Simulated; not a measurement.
propane (C₃H₈), singlet, at a GFN2-xTB geometry; MP2/6-31G.

A correct input:

The program was given this input:
Input:
```yaml
crystal:
  periodic: [false, false, false]
  atoms:
    - {symbol: C, position_ang: [0.00019816, -0.00959544, 0.59262286]}
    - {symbol: C, position_ang: [0.00203840, 1.26473711, -0.24264066]}
    - {symbol: C, position_ang: [-0.00221431, -1.25621880, -0.28345724]}
    - {symbol: H, position_ang: [-0.88125307, -0.01855469, 1.23781232]}
    - {symbol: H, position_ang: [0.88208063, -0.02151901, 1.23717471]}
    - {symbol: H, position_ang: [0.00374846, 2.14435597, 0.39712642]}
    - {symbol: H, position_ang: [-0.00350616, -2.15608872, 0.32749829]}
    - {symbol: H, position_ang: [0.88367895, 1.30120929, -0.87915334]}
    - {symbol: H, position_ang: [-0.87993462, 1.30417409, -0.87851563]}
    - {symbol: H, position_ang: [-0.88428061, -1.27207466, -0.92022745]}
    - {symbol: H, position_ang: [0.87933296, -1.27503946, -0.92086516]}
basis:
  gaussian:
    orbitals: 6-31G
magnetization: {spin_polarized: false}
correlation: {method: mp2}
```

It converges to -118.49386 Eh.

Edit:
```diff
 correlation: {method: mp2}
+kpoints:
+  mp_grid: {grid: [1, 1, 1]}
```

Task: What does the program do after this edit?

Result: A plane-wave key was typed in a Gaussian-basis run. The program stops before any SCF cycle: `Error: invalid value for 'basis.gaussian': such a run doesn't read kpoints; remove what it names`.

Edit:
```diff
 magnetization: {spin_polarized: false}
-correlation: {method: mp2}
+correlation: {method: "DLPNO-CCSD(T)"}
```

Task: What does the program do after this edit?

Result: The method is typed in another program's spelling. The program stops before any SCF cycle: `Error: YAML parse error: error: line 19 column 23: unknown variant 'DLPNO-CCSD(T)', expected one of mp2, rpa, ccsd, ccsd_t, bccd, bccd_t, ccsdt, ccsdt_q, ccsdt_q_b, ccsdtq, fci, sc_nevpt2, fic_nevpt4_sd, fic_mrcisd_q, fic_mrcisd_q_relaxed`.

Edit:
```diff
 correlation: {method: mp2}
+total_charge: 0.5
```

Task: What does the program do after this edit?

Result: The charge isn't a whole number. The program stops before any SCF cycle: `Error: invalid value for 'total_charge': a molecule in open space takes a whole number`.
